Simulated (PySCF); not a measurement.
Species: CH8B2GeO.
Numbering: `[BH2:1][CH2:2][BH:3][O:4][GeH3:5]` (hydrogens: H6, H7 on B1; H8, H9 on C2; H10 on B3; H11, H12, H13 on Ge5)

Cartesian coordinates in Å at the GFN2-xTB level; atoms count from 1:
```
atom  x, y, z in Å
B1    -1.793   -0.026    1.089
C2    -1.312    0.075   -0.385
B3    -0.084    1.104   -0.329
O4     1.150    0.717   -0.039
Ge5    2.097   -0.667    0.429
H6    -1.299   -0.806    1.814
H7    -2.602    0.711    1.504
H8    -2.070    0.460   -1.062
H9    -0.931   -0.874   -0.766
H10   -0.249    2.251   -0.536
H11    3.116   -0.780   -0.664
H12    1.269   -1.913    0.559
H13    2.703   -0.251    1.733
```

PySCF, density fitting, gas phase, GFN2-xTB geometry. The standard run uses grid level 2 after a coarse-grid start, the def2-universal JK fitting basis (with tight functions added where the orbital basis needs them), an energy threshold of 1e-9 Eh and DIIS. Cycle counts include a coarse-grid stage where the run had one.

**Question.** Standard PBE0/pcSseg-1: E = -2244.163577 Eh, HOMO -7.912 eV, LUMO -1.498 eV, dipole 1.899 D, 11 cycles (coarse-grid cycles included). What changes at PBE0/pcSseg-1 with: grid level 3?

**Answer.** E = -2244.163554 Eh (+0.023 mEh), HOMO -7.912 eV (0.000), LUMO -1.498 eV (0.000), dipole 1.899 D (0.000), 11 SCF cycles. Of the changed settings only the grid enters the energy expression; the total energy moves by 0.01 kcal/mol.

The cycles:
```
cycle   1  E = -2244.0205610793  dE = -2.982e-01  |g| = 1.121e+00  |ddm| = 3.161e+00
cycle   2  E = -2243.7904707252  dE =  2.301e-01  |g| = 1.549e+00  |ddm| = 1.571e+00
cycle   3  E = -2244.1474067822  dE = -3.569e-01  |g| = 2.997e-01  |ddm| = 1.190e+00
cycle   4  E = -2244.1629832911  dE = -1.558e-02  |g| = 6.895e-02  |ddm| = 2.220e-01
cycle   5  E = -2244.1635734839  dE = -5.902e-04  |g| = 8.172e-03  |ddm| = 4.568e-02
cycle   6  E = -2244.1635877548  dE = -1.427e-05  |g| = 3.550e-03  |ddm| = 1.061e-02
cycle   7  E = -2244.1635912095  dE = -3.455e-06  |g| = 3.729e-04  |ddm| = 3.346e-03
cycle   8  E = -2244.1635539606  dE = -2.807e-08  |g| = 3.622e-04  |ddm| = 1.106e-03
cycle   9  E = -2244.1635539534  dE =  7.262e-09  |g| = 4.068e-04  |ddm| = 5.248e-04
cycle  10  E = -2244.1635539858  dE = -3.239e-08  |g| = 4.357e-05  |ddm| = 2.923e-04
cycle  11  E = -2244.1635539861  dE = -3.338e-10  |g| = 1.345e-05  |ddm| = 3.895e-05
```

Cost: of two timed runs behind this (PBE0/pcSseg-1 NMR shielding; inputs of 13 atoms), the shorter took 21 s of wall time and the longer 29 s, on one thread of Intel Xeon Platinum 8223CL. The hosts were shared with other jobs.
